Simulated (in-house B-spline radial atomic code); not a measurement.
**Binding energies in Lr²⁺**

NIST's tabulated ground configuration is [Rn] 5f14 7s1; each binding energy is the energy of the ion with one electron taken from that subshell, relaxed, less that of the parent. Method: Dirac-Kohn-Sham PBE, spherical fractional occupations, Fermi nucleus of rms radius 5.94651 fm. Calculated with a radial B-spline atomic code at the basis-set limit. Energies include first-order Breit, QED and recoil terms.

```tsv
subshell	X-ray name	binding energy (eV)	-ε (eV)	relaxation (eV)
1s	K	153226	153267.6	-943.3
2s	L1	29976.1	29954.5	-182.6
2p1/2	L2	29141.4	29057.0	-245.9
2p3/2	L3	22318.3	22226.9	-173.2
3s	M1	7852.2	7834.0	-53.8
3p1/2	M2	7433.5	7409.6	-59.4
3p3/2	M3	5820.5	5790.2	-47.7
3d3/2	M4	5169.7	5123.7	-58.7
3d5/2	M5	4866.5	4820.2	-55.1
4s	N1	2145.9	2132.5	-22.6
4p1/2	N2	1946	1931.8	-23.0
4p3/2	N3	1502.5	1486.5	-19.8
4d3/2	N4	1189	1170.9	-20.3
4d5/2	N5	1111.6	1093.3	-19.5
4f5/2	N6	698.6	677.5	-21.1
4f7/2	N7	676.8	655.6	-20.8
5s	O1	519.7	510.8	-11.4
5p1/2	O2	435	426.0	-11.2
5p3/2	O3	317.2	307.8	-10.2
5d3/2	O4	193.4	184.0	-9.7
5d5/2	O5	176.1	166.7	-9.5
6s	P1	93.71	86.59	-7.58
6p1/2	P2	67.53	60.68	-7.17
6p3/2	P3	48.41	42.12	-6.37
5f5/2	-	37.78	29.41	-8.24
5f7/2	-	35.04	26.74	-8.11
7s	-	21.77	18.21	-3.62
```

Relaxation = -ε minus the binding energy without Breit, QED and recoil terms. With a density functional, K lines can miss by some tenths of a per cent, more in light atoms.

Emission lines follow as differences of binding energies, with λ = 12398.42 eV·Å / E:

```
 line          holes  energy (eV)  wavelength (Å)
 K-L3     1s → 2p3/2     130907.8        0.094711
 K-L2     1s → 2p1/2     124084.7        0.099919
 K-M3     1s → 3p3/2     147405.6        0.084111
L3-M5  2p3/2 → 3d5/2      17451.8         0.71044
L2-M4  2p1/2 → 3d3/2      23971.7         0.51721
L1-M3     2s → 3p3/2      24155.6         0.51327
L3-M1     2p3/2 → 3s      14466.1         0.85707
L2-N4  2p1/2 → 4d3/2      27952.4         0.44355
M5-N7  3d5/2 → 4f7/2       4189.7          2.9593
M4-N6  3d3/2 → 4f5/2       4471.1           2.773
```

What screening constant σ does Moseley's law, E = (3/4)·13.6057 eV·(Z - σ)², need for K-L3?

σ = -10.26.

Moseley's non-relativistic formula needs a falling, then negative, screening constant for heavy elements, because relativity binds the 1s electron more strongly than the formula allows.

What does it cost to remove both a 3p1/2 and a 4d3/2 electron?

8675.4 eV, which is 52.91 eV more than the two single binding energies together.

What does it cost to remove both a 4d5/2 and a 5f5/2 electron?

1168.8 eV, which is 19.44 eV more than the two single binding energies together.

What does it cost to remove both a 5p1/2 and a 6s electron?

545.58 eV, which is 16.85 eV more than the two single binding energies together.

Timing: 41 timed runs behind this needed 1.4 to 1.9 s of wall time each (median 1.6 s), on one thread (processor not recorded).
